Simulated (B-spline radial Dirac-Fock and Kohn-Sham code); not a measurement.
## Core and valence levels of Fr⁷⁺

System: francium as Fr⁷⁺ in the configuration 1s2 2s2 2p6 3s2 3p6 3d10 4s2 4p6 4d10 4f14 5s2 5p6 5d10 6s2; nuclear rms radius 5.6951 fm (A = 223).

Level of theory: Dirac-Fock (average of configuration) total-energy differences with a finite nucleus, the Breit interaction including its frequency dependence, and self-energy and vacuum-polarisation corrections; an atomic code on a B-spline grid. No correlation. Energies are counted from the vacuum level.

All terms are in eV, carry their sign (relaxation lowers the binding energy) and add up to the binding energy; ⟨r⟩ is the mean radius of the orbital in the initial state.

```csv
subshell,−ε (Koopmans),relaxation,Gaunt,retardation,self-energy,vacuum polarisation,binding energy,⟨r⟩ (bohr)
K (1s),101921.5,-96.40,-436.98,41.69,-273.15,63.04,101219.7,0.015
L1 (2s),18872.3,-56.52,-51.46,3.89,-43.01,9.48,18734.7,0.061
L2 (2p1/2),18137.5,-61.94,-87.46,8.73,-2.64,0.88,17995.0,0.050
L3 (2p3/2),15224.4,-56.87,-56.95,13.13,-3.78,-0.30,15119.6,0.060
M1 (3s),4795.8,-30.41,-9.84,0.71,-10.06,2.19,4748.4,0.160
M2 (3p1/2),4464.0,-31.86,-16.95,1.42,-0.85,0.22,4415.9,0.151
M3 (3p3/2),3795.4,-29.07,-10.59,2.59,-0.97,-0.09,3757.3,0.168
M4 (3d3/2),3264.5,-32.53,-7.52,0.71,0.68,-0.10,3225.7,0.145
M5 (3d5/2),3126.3,-31.59,-5.20,0.78,0.32,-0.10,3090.5,0.151
N1 (4s),1265.9,-11.95,-2.14,0.15,-2.60,0.57,1249.9,0.350
N2 (4p1/2),1118.0,-12.04,-3.79,0.31,-0.16,0.05,1102.4,0.350
N3 (4p3/2),946.6,-10.56,-2.12,0.60,-0.19,-0.03,934.3,0.383
N4 (4d3/2),708.0,-10.66,-1.12,0.09,0.21,-0.03,696.5,0.384
N5 (4d5/2),675.8,-10.21,-0.59,0.11,0.12,-0.03,665.2,0.394
N6 (4f5/2),362.2,-10.67,0.18,-0.08,0.17,-0.02,351.8,0.393
N7 (4f7/2),354.4,-10.43,0.41,-0.08,0.14,-0.02,344.4,0.399
O1 (5s),332.0,-2.77,-0.41,0.03,-0.57,0.13,328.4,0.755
O2 (5p1/2),275.2,-2.58,-0.71,0.05,-0.01,0.01,271.9,0.794
O3 (5p3/2),238.3,-2.06,-0.35,0.12,-0.01,-0.01,236.0,0.870
O4 (5d3/2),152.8,-1.61,-0.09,0.00,0.06,-0.01,151.2,0.993
O5 (5d5/2),147.5,-1.47,-0.01,0.01,0.04,-0.01,146.1,1.023
P1 (6s),106.2,-0.30,-0.09,0.00,-0.13,0.03,105.7,1.622
```

For the deepest level, K (1s), the Breit terms make up -0.391 % of the binding energy, QED -0.208 % and orbital relaxation -0.095 %.

Going to the tabulated ground configuration of the next ion removes an electron from P1 (6s), computed at 105.7 eV. NIST lists 106 ± 2.1 eV as the ionisation energy of this species (theoretical), +0.27 eV from the computed value, within the stated uncertainty.
